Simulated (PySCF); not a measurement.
`CC(=O)[C@H]1C[NH2+][C@H]1C`, [C6H12NO]+, charge +1

Geometry:
| atom | x (Å) | y (Å) | z (Å) |
| --- | --- | --- | --- |
| C1 | -2.186 | 0.777 | -1.151 |
| C2 | -0.950 | 0.007 | -0.883 |
| O3 | -0.220 | -0.463 | -1.727 |
| C4 | -0.570 | -0.202 | 0.590 |
| C5 | -0.064 | -1.647 | 0.760 |
| N6 | 1.290 | -1.171 | 0.367 |
| C7 | 0.908 | 0.211 | 0.825 |
| C8 | 1.538 | 1.347 | 0.060 |
| H9 | -2.131 | 1.751 | -0.665 |
| H10 | -2.334 | 0.906 | -2.219 |
| H11 | -3.043 | 0.254 | -0.727 |
| H12 | -1.313 | 0.172 | 1.286 |
| H13 | -0.084 | -1.994 | 1.792 |
| H14 | -0.481 | -2.402 | 0.096 |
| H15 | 2.126 | -1.627 | 0.739 |
| H16 | 1.301 | -1.142 | -0.674 |
| H17 | 1.112 | 0.303 | 1.895 |
| H18 | 2.607 | 1.388 | 0.255 |
| H19 | 1.383 | 1.253 | -1.012 |
| H20 | 1.105 | 2.288 | 0.388 |

Total charge +1.

Method used: TDDFT CAM-B3LYP/def2-SVPD circular dichroism and optical rotation, one conformer, gas phase (PySCF). Geometry: GFN2-xTB.

The molecule is flexible and this is one conformer; a measurement averages over conformers.

**Question.** Draw the ECD and absorption spectra from the lowest 16 states, each a Gaussian of half-width 0.3 eV at 1/e height.

**Answer.** 
| E (eV) | λ (nm) | Δε (L mol⁻¹ cm⁻¹) | ε (L mol⁻¹ cm⁻¹) |
| --- | --- | --- | --- |
| 4.04 | 307 | -0.01 | 0.0671 |
| 4.19 | 296 | -0.05 | 0.277 |
| 4.34 | 286 | -0.11 | 0.692 |
| 4.49 | 276 | -0.17 | 1.05 |
| 4.64 | 267 | -0.16 | 0.966 |
| 4.79 | 259 | -0.09 | 0.539 |
| 4.94 | 251 | -0.03 | 0.182 |
| 5.09 | 244 | -0.01 | 0 |
| 5.24 | 237 | 0.00 | 0 |
| 5.39 | 230 | 0.00 | 0 |
| 5.54 | 224 | 0.00 | 0 |
| 5.69 | 218 | 0.00 | 0 |
| 5.84 | 212 | 0.00 | 0 |
| 5.99 | 207 | 0.00 | 0 |
| 6.14 | 202 | 0.00 | 0 |
| 6.29 | 197 | 0.00 | 0 |
| 6.44 | 193 | 0.00 | 0 |
| 6.59 | 188 | 0.00 | 0 |
| 6.74 | 184 | 0.00 | 0.0884 |
| 6.89 | 180 | +0.01 | 1.29 |
| 7.04 | 176 | +0.08 | 11.4 |
| 7.19 | 172 | +0.45 | 61 |
| 7.34 | 169 | +1.46 | 199 |
| 7.49 | 166 | +2.83 | 398 |
| 7.64 | 162 | +3.15 | 527 |
| 7.79 | 159 | +1.69 | 663 |
| 7.94 | 156 | +0.75 | 1320 |
| 8.09 | 153 | +3.83 | 2960 |
| 8.24 | 150 | +10.18 | 5150 |
| 8.39 | 148 | +15.05 | 7160 |
| 8.54 | 145 | +15.89 | 9110 |
| 8.69 | 143 | +10.61 | 10400 |
| 8.84 | 140 | +0.01 | 8930 |
| 8.99 | 138 | -6.04 | 5200 |
| 9.14 | 136 | -1.89 | 2410 |
| 9.29 | 133 | +6.40 | 1850 |
| 9.44 | 131 | +10.58 | 2250 |
| 9.59 | 129 | +6.98 | 2270 |
| 9.74 | 127 | -0.72 | 1770 |

Δε uses R in velocity form, ε uses f in length form. Only the states computed contribute, so the short-wavelength end is incomplete.

Time and hardware: the PySCF run behind this (20 atoms in its input) took 2.6 min of wall time on one thread of Arm Neoverse V2, with a peak memory of 1.2 GiB. The host was shared, so the time is rough.
